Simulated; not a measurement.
Species: Cf51+. Configuration: [Kr] 4d10 7p1 (not the ground configuration). Calculated with a radial shooting solver on a logarithmic mesh with Libxc functionals: scalar-relativistic Kohn-Sham, LDA (Slater exchange, Perdew-Wang correlation), spin-polarised, spherical densities, finite nucleus; open shells are filled with parallel spins first (spin-orbit coupling, left out, can overturn this in heavy ions); Fermi nuclear charge, rms radius 5.84 fm (estimated from 0.836 A^(1/3) + 0.57 fm).

Unscreened Slater integrals over Kohn-Sham orbitals (eV). They are taken over the spin-up orbitals.

integral     value
F0(7p,7p)   21.705
F2(7p,7p)   11.464
F0(7p,4d)   29.642
F2(7p,4d)   5.7393
G1(7p,4d)   1.0670
G3(7p,4d)   1.2370
F0(7p,4p)   29.643
F2(7p,4p)   5.7427
G0(7p,4p)  0.81704
G2(7p,4p)   1.2033
F0(7p,4s)   29.847
G1(7p,4s)   1.1878
F0(4d,4d)   84.050
F2(4d,4d)   42.680
F4(4d,4d)   29.076
F0(4d,4p)   83.905
F2(4d,4p)   42.790
G1(4d,4p)   53.194
G3(4d,4p)   34.081
F0(4d,4s)   86.436
G2(4d,4s)   42.931
F0(4p,4p)   84.017
F2(4p,4p)   43.546
F0(4p,4s)   86.481
G1(4p,4s)   57.480
F0(4s,4s)   89.311

Derived for the open shells (J is the average intra-shell exchange parameter used in DFT+U). 7p: J = F2/5 = 2.293 eV.

Timing: the calculation behind this took 0.18 s (wall time) on one thread (processor not recorded).
